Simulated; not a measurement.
Results of a calculation; reference values are marked as such.
Polarisability of neutral bromine, [Ar] 3d10 4s2 4p5, at imaginary frequency. Code: a radial shooting solver on a logarithmic mesh with Libxc functionals. Model: scalar-relativistic Kohn-Sham, LB94 model potential, spin-unpolarised, spherical densities, finite nucleus; Fermi nuclear charge, rms radius 4.1629 fm. Response by self-consistent Sternheimer equations with the Hartree and adiabatic LDA kernel, the relativistic mass of each level held fixed and spin-orbit coupling left out.

| w (hartree) | alpha1(iw) (bohr^3) |
|---|---|
| 0.00266 | 20.38 |
| 0.0143 | 20.36 |
| 0.0360 | 20.25 |
| 0.0697 | 19.92 |
| 0.118 | 19.14 |
| 0.186 | 17.63 |
| 0.280 | 15.22 |
| 0.413 | 12.06 |
| 0.605 | 8.616 |
| 0.892 | 5.491 |
| 1.35 | 3.104 |
| 2.12 | 1.559 |
| 3.59 | 0.6975 |
| 6.94 | 0.2646 |
| 17.5 | 0.06350 |

Static values: alpha1 = 20.38 bohr^3 (3.020 angstrom^3; uncoupled 31.20). C6 = 161.1, triple-dipole C9 = 2367 atomic units. One-pole (London) frequency 4 C6 / (3 alpha1^2) = 0.517 hartree, against 0.465 for minus the highest occupied eigenvalue. Recommended static value: 21 bohr^3 (Schwerdtfeger and Nagle, 2023 table).

Beside tabulated values, note that spin-unpolarised runs miss the spin-polarisation part of the exchange energy of open shells.

The run behind this needed 0.9 s (wall time) on one thread (processor not recorded).
